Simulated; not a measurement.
All-electron atom: Te IV in [Kr] 4d9.75 5s2 5p1.25 (fractional occupations, a model configuration). Method: scalar-relativistic Kohn-Sham, PBEsol, spin-polarised, spherical densities, point nucleus; open shells are filled with parallel spins first (spin-orbit coupling, left out, can overturn this in heavy ions); computed with a radial shooting solver on a logarithmic mesh with Libxc functionals.

Unscreened Slater integrals over Kohn-Sham orbitals (hartree). They are taken over the spin-up orbitals.

\begin{tabular}{lr}
integral & value \\ \hline
F0(5p,5p) & 0.40935 \\
F2(5p,5p) & 0.22365 \\
F0(5p,5s) & 0.43634 \\
G1(5p,5s) & 0.29296 \\
F0(5p,4d) & 0.50688 \\
F2(5p,4d) & 0.14787 \\
G1(5p,4d) & 0.048497 \\
G3(5p,4d) & 0.044900 \\
F0(5p,4p) & 0.51615 \\
F2(5p,4p) & 0.12637 \\
G0(5p,4p) & 0.025230 \\
G2(5p,4p) & 0.032450 \\
F0(5s,5s) & 0.47185 \\
F0(5s,4d) & 0.57254 \\
G2(5s,4d) & 0.075239 \\
F0(5s,4p) & 0.58532 \\
G1(5s,4p) & 0.042578 \\
F0(4d,4d) & 0.93954 \\
F2(4d,4d) & 0.47490 \\
F4(4d,4d) & 0.31458 \\
F0(4d,4p) & 1.0095 \\
F2(4d,4p) & 0.51171 \\
G1(4d,4p) & 0.65091 \\
G3(4d,4p) & 0.40263 \\
F0(4p,4p) & 1.0976 \\
F2(4p,4p) & 0.57598 \\
\end{tabular}

Derived for the open shells (J is the average intra-shell exchange parameter used in DFT+U). 4d: Racah B = F2/49 - 5 F4/441 = 0.006125 hartree, C = 35 F4/441 = 0.02497 hartree, C/B = 4.08, F4/F2 = 0.662, J = (F2 + F4)/14 = 0.05639 hartree. 5p: J = F2/5 = 0.04473 hartree.

The calculation behind this needed 0.3 s on one thread (processor not recorded).
